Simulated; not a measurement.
A set of 12 reactions (redistribution), with CCSD(T)/CBS values in kJ/mol:

| reaction | ΔE |
| --- | --- |
| `ClC[SiH2][SbH2]` + `OCB(O)O` → `OC[SiH2]CCl` + `O[B](O)[SbH2]` | 76.4 |
| `NBO[SiH2]Cl` + `C[O][GeH]([OH])[F]` → `NBO[SiH3]` + `C[O][Ge]([OH])([F])[Cl]` | 41.2 |
| `BOB(N)Cl` + `O=CC[SiH3]` → `BCC=O` + `NB(Cl)O[SiH3]` | 26.4 |
| `C[SiH2]Cl` + `C[O][Ge]([F])([SH])[Cl]` → `CO[SiH](C)Cl` + `[F][GeH]([SH])[Cl]` | -64.3 |
| `[OH][Zn][SiH3]` + `[SH][Al]1[CH2][SiH2]1` → `[SiH3][Al]1[CH2][SiH2]1` + `[OH][Zn][SH]` | 41.4 |
| `O[SiH](F)[O][GeH3]` + `N[SiH](Cl)Cl` → `F[SiH2][O][GeH3]` + `N[Si](O)(Cl)Cl` | 13.1 |
| `C[SiH2]Cl` + `N[CH2][GaH][SiH3]` → `C[SiH](Cl)CN` + `[SiH3][GaH2]` | -11.4 |
| `C[Se][SiH3]` + `N=C(O)[SiH3]` → `C[Se][SiH2]O` + `N=C[SiH3]` | -93.3 |
| `C[SiH2]Cl` + `BN([SiH3])[SiH2]Cl` → `[SiH3]N([SiH2]Cl)[SiH2]Cl` + `BC` | 61.6 |
| `[OH][Zn][SiH3]` + `CC([SeH])=C=N` → `[OH][Zn][SeH]` + `CC([SiH3])=C=N` | -136.7 |
| `C[SiH2][SiH]1C=N1` + `[SiH3][NH][SnH3]` → `C[SiH2][NH][SnH3]` + `[SiH3][SiH]1C=N1` | -6.4 |
| `C[BH][GeH2][F]` + `C#C[SiH2]S` → `CB[SiH2]S` + `C#[C][GeH2][F]` | 26.5 |

Program: an electronic-structure code. Geometries: PBE0-D4/def2-TZVP. ΔE: electronic, gas phase. CBS: MP2 limit from def2 TZ/QZ plus the TZ coupled-cluster correction, frozen cores. This one scheme is used for every species. Functionals use def2-TZVPP. B3LYP here is the variant with VWN-RPA as its local correlation; programs differ in this. Elements past krypton have def2 core potentials. For Ga, Ge, Sb, Se, Sn outer-core shells are correlated without core-valence functions, which leaves a few kJ/mol of doubt a bond. Scalar relativity is left out up to krypton. One conformer a species, not always the lowest.

Problem. Give the mean, mean absolute and largest difference (level minus CCSD(T)/CBS, kJ/mol) for: PBE-D4, B3LYP-D4, ωB97M-V, B2PLYP, PBE, r2SCAN, B3LYP, MP2/def2-TZVPP, SCS-MP2/def2-TZVPP, CCSD(T)/def2-TZVPP, MP2/def2-QZVPP, HF/CBS(def2), MP2/CBS(def2), CCSD/CBS(def2). (Estimate.)

Solution. The calculation gave: 
| level | mean | mean absolute | largest |
| --- | --- | --- | --- |
| PBE-D4 | 4.6 | 6.6 | 25.3 |
| B3LYP-D4 | 1.6 | 3.8 | 11.7 |
| ωB97M-V | 1.1 | 3.5 | 9.6 |
| B2PLYP | 1.9 | 3.1 | 7.3 |
| PBE | 5.7 | 6.9 | 25.6 |
| r2SCAN | 2.1 | 3.8 | 16.7 |
| B3LYP | 3.3 | 4.9 | 11.9 |
| MP2/def2-TZVPP | 0.6 | 2.3 | 6.0 |
| SCS-MP2/def2-TZVPP | 0.2 | 2.6 | -5.3 |
| CCSD(T)/def2-TZVPP | 0.6 | 3.4 | 9.0 |
| MP2/def2-QZVPP | -0.1 | 1.0 | 4.3 |
| HF/CBS(def2) | -4.5 | 6.7 | -22.7 |
| MP2/CBS(def2) | -0.1 | 2.1 | -4.6 |
| CCSD/CBS(def2) | -0.7 | 1.4 | -3.5 |

The largest T1 diagnostic in the set is 0.017, for `[SiH3][SiH]1C=N1` (customary mark 0.02).

CCSD(T)/CBS is a level of theory with its own doubt, and the functionals carry their triple-zeta basis error, so these figures describe this set and don't rank the functionals.

Wall-clock times of runs on species here (5 to 13 atoms): PBE-D4/def2-TZVPP single point (45 runs), 1.1 to 7 s each on 2 to 4 threads, plus one NVIDIA H100 GPU for 2 of the runs; B3LYP-D4/def2-TZVPP single point (45 runs), 1.9 to 13 s each on 2 to 4 threads, plus one NVIDIA H100 GPU for 2 of the runs; wB97M-V/def2-TZVPP single point (45 runs), 3.8 to 27 s each on 2 to 4 threads, plus one NVIDIA H100 GPU for 2 of the runs; CCSD(T)/def2-QZVPP single point (2 runs), 6.5 to 26 s each on one NVIDIA H100 GPU, with 2 threads; PBE0-D4/def2-TZVP relaxation (45 runs), 7.5 s to 2 min each on 2 to 4 threads, plus one NVIDIA H100 GPU for 5 of the runs; PBE0-D4/def2-TZVP vibrational analysis (31 runs), 38 s to 4.2 min each on 2 to 4 threads. They ran on various AMD EPYC, Arm Neoverse and Intel Xeon processors (where recorded). Some hosts and some GPUs were shared with other jobs. The program was a development build.
